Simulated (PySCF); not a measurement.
The numbers are results of PBE-D3(BJ)/def2-TZVP // B3LYP-D3(BJ)/def2-SVP in PySCF, not measurements. All species are isolated molecules in the gas phase. One relaxed conformer stands for a flexible species; it need not be the lowest. Excitations are Tamm–Dancoff values on a coarser integration grid. The basis has no diffuse functions, so Rydberg states are missing or too high.

Reference species: [B(CH3)3(N(CH3)3)] (neutral, multiplicity 1).

```yaml
HOMO: -6.01 eV
LUMO: -0.07 eV
S1 excitation (TDA): 5.96 eV
```

Changed species: [B(CH3)3(H2O)] (adduct with H2O; the reference has adduct with N(CH3)3).

Question: Predict the effect on the HOMO, LUMO and S1 excitation (TDA).

Answer: the HOMO drops by 0.44 eV, to -6.45 eV; the LUMO falls by 0.87 eV, to -0.94 eV; the S1 excitation (TDA) drops by 0.42 eV, to 5.54 eV.
